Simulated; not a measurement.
The numbers below are computed, except where a source is named.
Ionisation ladder of rhenium, from Re51+ to Re60+. Each ion is in the ground configuration listed by NIST, and IE = E(next ion) - E(this ion). Code: a radial shooting solver on a logarithmic mesh with Libxc functionals. Model: scalar-relativistic Kohn-Sham, PBE, spin-polarised, spherical densities, finite nucleus; open shells are filled with parallel spins first (spin-orbit coupling, left out, can overturn this in heavy ions); Fermi nuclear charge, rms radius 5.3698 fm.

| species | configuration | IE, Delta-SCF (eV) | -e(HOMO) (eV) | HOMO | <r> HOMO (bohr) | IE, NIST (eV) | kind | error (eV) |
|---|---|---|---|---|---|---|---|---|
| Re51+ | [Ar] 3d6 | 4761.3 | 4697.9 | 3d down | 0.168 | 4745 | theory | +16.3 |
| Re52+ | [Ar] 3d5 | 4931.5 | 4865.7 | 3d up | 0.167 | 4877 | theory | +54.5 |
| Re53+ | [Ar] 3d4 | 5068.4 | 5002.0 | 3d up | 0.166 | 5099 | theory | -30.6 |
| Re54+ | [Ar] 3d3 | 5206.1 | 5139.4 | 3d up | 0.164 | 5236 | theory | -29.9 |
| Re55+ | [Ar] 3d2 | 5344.6 | 5277.5 | 3d up | 0.163 | 5388 | theory | -43.4 |
| Re56+ | [Ar] 3d1 | 5483.8 | 5416.4 | 3d up | 0.162 | 5528 | theory | -44.2 |
| Re57+ | [Ar] | 6033.9 | 5975.9 | 3p | 0.182 | 5919 | theory | +114.9 |
| Re58+ | [Ne] 3s2 3p5 | 6156.1 | 6098.5 | 3p down | 0.181 | 6042 | theory | +114.1 |
| Re59+ | [Ne] 3s2 3p4 | 6276.3 | 6219.7 | 3p down | 0.180 | 6176 | theory | +100.3 |
| Re60+ | [Ne] 3s2 3p3 | 6435.5 | 6375.6 | 3p up | 0.179 | 6300 | theory | +135.5 |

Reference values: NIST Atomic Spectra Database (exp. = measured, semi-emp. = semi-empirical, theory = theoretical value adopted there). The ionisation energy per charge of the ion left behind rises most, in proportion, at Re57+ ([Ar]), from 96.206 to 104.03 eV. Open shells are spherical and high-spin; term and fine-structure splittings are not resolved. Spin-orbit splitting is averaged out at the scalar-relativistic level.

Run times: 11 timed runs behind this took 0.1 to 3.5 s of wall time each (median 0.12 s), on one thread (processor not recorded).
